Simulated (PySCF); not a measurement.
Compound: CF3C≡CCF3, C4F6.
SMILES: `FC(F)(F)C#CC(F)(F)F`

Method: TDDFT wB97X-D/def2-SVPD, vertical, gas phase, core orbitals frozen in the response (PySCF 2.14.0, density-fitted response routines). Geometry: PBE0-D3(BJ)/def2-SVP; no solvent, vibrations or thermal averaging.

Orbital energies (eV): HOMO-3 -14.66, HOMO-2 -14.64, HOMO-1 -11.95, HOMO -11.94, LUMO 0.56, LUMO+1 0.56, LUMO+2 2.02.

Lowest singlets, with some entries withheld (?). Orbitals of the list HOMO-3 to LUMO+2 that lie within 0.01 eV of each other are written together with a slash and their weights summed (≥ marks a lower bound); for degenerate orbitals outside that list single weights are arbitrary.

```json
{"state": "S1", "ν̃ (cm⁻¹)": "51140", "f": "0.0000", "main configurations (H = HOMO, L = LUMO)": "H-1/H→L/L+1 (≥93%)"}
{"state": "S2", "ν̃ (cm⁻¹)": "53400", "f": "0.0001", "main configurations (H = HOMO, L = LUMO)": "H-1/H→L/L+1 (≥83%)"}
{"state": "S3", "ν̃ (cm⁻¹)": "53400", "f": "0.0001", "main configurations (H = HOMO, L = LUMO)": "H-1/H→L/L+1 (≥83%)"}
{"state": "S4", "ν̃ (cm⁻¹)": "?", "f": "?", "main configurations (H = HOMO, L = LUMO)": "?"}
{"state": "S5", "ν̃ (cm⁻¹)": "?", "f": "?", "main configurations (H = HOMO, L = LUMO)": "?"}
{"state": "S6", "ν̃ (cm⁻¹)": "80740", "f": "1.515", "main configurations (H = HOMO, L = LUMO)": "H-1/H→L/L+1 (≥86%)"}
{"state": "S7", "ν̃ (cm⁻¹)": "82950", "f": "0.0001", "main configurations (H = HOMO, L = LUMO)": "H-2→L/L+1 (≥91%)"}
{"state": "S8", "ν̃ (cm⁻¹)": "82970", "f": "0.0000", "main configurations (H = HOMO, L = LUMO)": "H-2→L/L+1 (≥91%)"}
{"state": "S9", "ν̃ (cm⁻¹)": "?", "f": "?", "main configurations (H = HOMO, L = LUMO)": "?"}
{"state": "S10", "ν̃ (cm⁻¹)": "?", "f": "?", "main configurations (H = HOMO, L = LUMO)": "?"}
```

(1) What stands in place of each question mark?

(2) What is the vertical ionisation energy by ΔSCF at this level?

(3) What is the mean static polarisability from the same response equations?

(4) Where do the lowest triplets lie (Tamm–Dancoff)?

Results:

(1) 
- S4: ν̃ = 75720 cm⁻¹; f = 0.078; H-1/H→L+2 (88%), H-1/H→L+4 (9%)
- S5: ν̃ = 75730 cm⁻¹; f = 0.078; H-1/H→L+2 (88%), H-1/H→L+4 (9%)
- S9: ν̃ = 85960 cm⁻¹; f = 0.0055; H-3→L/L+1 (≥92%)
- S10: ν̃ = 85970 cm⁻¹; f = 0.0054; H-3→L/L+1 (≥92%)

(2) 12.48 eV; −ε(HOMO) is 11.94 eV.

(3) 52.2 au (7.74 Å³), with principal values 42.9, 42.9 and 70.9 au.

(4) T1 5.16 eV, H-1/H→L/L+1 (≥90%); T2 5.75 eV, H-1/H→L/L+1 (≥84%); T3 5.75 eV, H-1/H→L/L+1 (≥84%). E(S1) − E(T1) = +1.18 eV.

The run took 80 s wall on one thread of an x86-64 server (shared host).
